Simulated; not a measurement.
Kinetic energies: the exact non-interacting value of the Kohn-Sham orbitals and orbital-free approximations, in hartree. Species: Bh [Rn] 5f14 6d5 7s2; Cs+ [Xe]. All-electron calculation, non-relativistic Kohn-Sham, exchange-only LDA, spin-polarised, spherical densities, point nucleus. Program: a radial shooting solver on a logarithmic mesh with Libxc functionals. Every spin shell is full or empty, so the densities are truly spherical. Functionals are evaluated on that one density, not self-consistently.

functional           Bh      Cs+
exact           36715.9  7545.16
Thomas-Fermi      35177   7154.9
von Weizsacker    11775   3036.9
TF + vW           46953    10192
TF + vW/9         36486   7492.4
APBEK             36736   7551.8
revAPBEK          36779   7564.5
Thakkar           36404   7497.4
PG1               40787   8636.3
DePristo-Kress    36643   7535.0
Ernzerhof         36551   7512.1

Of two timed runs behind this, the shorter needed 0.23 s of wall time and the longer 0.38 s, on one thread (processor not recorded).
